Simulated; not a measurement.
Reactions of CH7FSSi2, SMILES `FC[SiH]([SiH3])S`.

Isolated molecules relaxed with PBE0-D4/def2-TZVP; ΔE leaves out vibrations. CCSD(T)/CBS adds triple-zeta CCSD(T) − MP2 to the extrapolated MP2 energy (def2 sets, frozen cores). This one scheme is used for every species. Functionals use def2-TZVPP. Triplets are unrestricted, without spin–orbit coupling. For Mg outer-core shells are correlated without core-valence functions, which leaves a few kJ/mol of doubt a bond. Each species was taken in one conformer, which may not be the lowest.

```tsv
reaction	HF/CBS(def2) (eV)	PBE-D4 (eV)
`FC[SiH]([SiH3])S` + `[CH3][MgH]` → `C[SiH]([SiH3])CF` + `[MgH][SH]`	-1.11	-0.89
`FC[SiH]([SiH3])S` + CH₄ → `C[SiH]([SiH3])CF` + H₂S	0.65	0.68
`FC[SiH]([SiH3])S` → `FC([SiH3])[SiH2]S`	0.09	0.21
`FC[SiH]([SiH3])S` → `C[SiH](F)[SiH2]S`	-2.55	-2.33
`FC[SiH]([SiH3])S` + `COC1=CC1` → `CO[SiH]([SiH3])S` + `FCC1=CC1`	-1.71	-1.38
`FC[SiH]([SiH3])S` + `O=C(O)O` → `O=C(O)O[SiH3]` + `FC[SiH2]S`	-1.11	-0.58
`FC[SiH]([SiH3])S` → `[CH]F` + `[SiH3][SiH2]S`	3.39	4.13
`FC[SiH]([SiH3])S` → `[CH2]` (triplet) + `F[SiH]([SiH3])S`	0.78	2.58
`FC[SiH]([SiH3])S` + `BC[SiH3]` → `FC[SiH2][SiH3]` + `[SiH3]CBS`	-0.33	-0.45
`FC[SiH]([SiH3])S` + `F[SiH2]N[SiH3]` → `F[SiH2]N([SiH3])[SiH3]` + `FC[SiH2]S`	-0.68	-0.35
```

Q: Give the CCSD(T)/CBS values in the same order. (An estimate is asked.)

A: Computed: -0.94, 0.66, 0.11, -2.52, -1.60, -0.85, 3.94, 2.34, -0.39, -0.57 eV.

Largest T1 diagnostic: 0.018, for `[CH]F`.

Wall-clock times of runs on species here (3 to 14 atoms): PBE0-D4/def2-TZVPP single point (23 runs), 0.25 to 14 s each on 2 to 4 threads; PBE0-D4/def2-TZVP vibrational analysis (18 runs), 1.7 s to 10 min each on 2 to 4 threads, plus one NVIDIA H100 GPU for one of the runs. They ran on various AMD EPYC, Arm Neoverse and Intel Xeon processors (where recorded). Some hosts and some GPUs were shared, so the times are rough. The program was a development build.
